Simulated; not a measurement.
`CCB(F)Cl` + `COBO` → `COBB(F)Cl` + `CCO`  (formal exchange of groups at a B–C bond)

Gas-phase electronic energies from the program, PBE0-D4/def2-TZVP geometries. CCSD(T)/CBS is the MP2 limit (def2-TZVPP, def2-QZVPP) plus CCSD(T) − MP2 in def2-TZVPP, frozen cores. Functionals use def2-TZVPP. B3LYP here is the variant with VWN-RPA as its local correlation; programs differ in this. Each species was taken in one conformer, which may not be the lowest.

`CCB(F)Cl`:

Z-matrix (Å, degrees):
```
C
C 1 1.524
H 1 1.092 2 111.3
H 1 1.092 2 111.4 3 120.2
H 1 1.092 2 111.4 3 -120.2
B 2 1.557 1 115.5 3 -180.0
H 2 1.098 1 111.1 3 -57.4
H 2 1.098 1 111.1 3 57.5
Cl 6 1.761 2 121.6 1 -179.9
F 6 1.319 2 122.0 1 0.2
```

`COBO`:

```xyz
9

C     0.453    0.273    1.249
O     0.444   -0.303   -0.038
B    -0.554   -0.059   -0.922
O    -0.520   -0.638   -2.148
H    -0.413    0.923    1.404
H     1.366    0.860    1.374
H     0.442   -0.520    1.999
H    -1.475    0.660   -0.653
H     0.257   -1.194   -2.264
```

`COBB(F)Cl`:

```xyz
10

C    -1.058   -1.414   -0.465
O    -0.091   -0.652    0.236
B     0.125    0.646   -0.019
B     1.343    1.458    0.850
F     1.141    2.078    1.998
Cl    2.975    1.548    0.190
H    -0.555   -2.244   -0.964
H    -1.580   -0.800   -1.204
H    -1.774   -1.816    0.253
H    -0.527    1.197   -0.874
```

`CCO`:

Z-matrix (Å, degrees):
```
C
C 1 1.513
H 1 1.092 2 110.6
H 1 1.093 2 110.8 3 120.4
H 1 1.095 2 111.1 3 -120.1
O 2 1.413 1 112.9 3 56.8
H 2 1.099 1 110.2 3 -178.8
H 2 1.093 1 110.3 3 -60.9
H 6 0.961 2 108.2 1 58.8
```

Question: Is it downhill or uphill in electronic energy at CCSD(T)/CBS, and by how much? (An estimate is asked.)

Answer: The calculation gave: Uphill: ΔE = +248.2 kJ/mol.

Question: What do these levels give: PBE-D4, B3LYP-D4, r2SCANh-D4, r2SCANh, LC-ωPBE, RPA@PBE/def2-TZVPP? (Estimate.)

Answer: the program gave: PBE-D4 237.7, B3LYP-D4 244.5, r2SCANh-D4 254.5, r2SCANh 254.4, LC-ωPBE 247.6, RPA@PBE/def2-TZVPP 235.6 kJ/mol.

Largest T1 diagnostic among the species: 0.014.

At CCSD(T), def2-SVP lies +9.5 kJ/mol from the extrapolated value and def2-TZVPP −0.5 kJ/mol. From BLYP to BHLYP (50 % exact exchange), in def2-TZVPP and without D4, ΔE moves by +15.9 kJ/mol.

Wall-clock times of runs on species here (9 to 10 atoms): PBE-D4/def2-TZVPP single point (4 runs), 1.7 to 2.5 s each on 2 to 4 threads; LC-wPBE/def2-TZVPP single point, 2.5 s on 4 threads; B3LYP-D4/def2-TZVPP single point (4 runs), 2.5 to 4.5 s each on 2 to 4 threads; r2SCANh-D4/def2-TZVPP single point (4 runs), 3.2 to 5.5 s each on 2 to 4 threads; PBE0-D4/def2-TZVP relaxation (4 runs), 14 to 33 s each on 2 to 4 threads; PBE0-D4/def2-TZVP vibrational analysis (4 runs), 63 s to 2.6 min each on 2 to 4 threads. They ran on Arm Neoverse V1 or Arm Neoverse V2 (where recorded). Some hosts were shared with other jobs. The program was a development build.
